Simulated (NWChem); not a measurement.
```json
[
 {"": "A", "SMILES": "Cl[B](O)[GeH3]", "formula": "BGeH4OCl", "geometry optimised at": "PBE-D3(BJ)/def2-SVP"},
 {"": "B", "SMILES": "[Ge]([Cl])[OH]", "formula": "GeHOCl, singlet", "geometry optimised at": "PBE0/def2-SVP"},
 {"": "C", "SMILES": "C=CC(=C)F", "formula": "C4H5F", "geometry optimised at": "PBE0/def2-SVP"},
 {"": "D", "SMILES": "[PH2][GaH2]", "formula": "GaPH4", "geometry optimised at": "PBE0/def2-SVP"}
]
```

Problem. Rank by static isotropic polarisability, lowest first, as NWChem gives it at B3LYP/def2-SVPD. Flexible species stand in one conformer each, which need not be the lowest.

Solution. B (51.6 bohr³), C (55.6 bohr³), D (62.3 bohr³), A (67.5 bohr³)
